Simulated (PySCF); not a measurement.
AsBH₆, neutral, multiplicity 1. Atoms are numbered in the order given.

```xyz
8

B      0.0000     0.0000     1.7077
H      0.0000     1.1778     1.9719
H     -1.0200    -0.5889     1.9719
H      1.0200    -0.5889     1.9719
As     0.0000     0.0000    -0.3410
H     -1.1437     0.6603    -1.0668
H      0.0000    -1.3206    -1.0668
H      1.1437     0.6603    -1.0668
```
Charge 0, spin multiplicity 1.

Geometry optimised at PBE0-D3(BJ)/def2-TZVP.

These are PBE0/def2-TZVPD (PySCF) values and carry that method's errors.

Mulliken values depend strongly on the basis, most of all with diffuse functions as here. Atomic charges (e):

```tsv
atom	meta-Löwdin	Mulliken
B1	?	-0.36
H2	?	0.00
H3	?	0.00
H4	?	0.00
As5	?	-0.30
H6	?	0.22
H7	?	0.22
H8	?	0.22
```

Task: Complete the blanks. (Estimate from the structure and the level; the computed values follow.)

Result: 
- B1, meta-Löwdin: -0.59
- H2, meta-Löwdin: 0.02
- H3, meta-Löwdin: 0.02
- H4, meta-Löwdin: 0.02
- As5, meta-Löwdin: 0.53
- H6, meta-Löwdin: 0.00
- H7, meta-Löwdin: 0.00
- H8, meta-Löwdin: 0.00
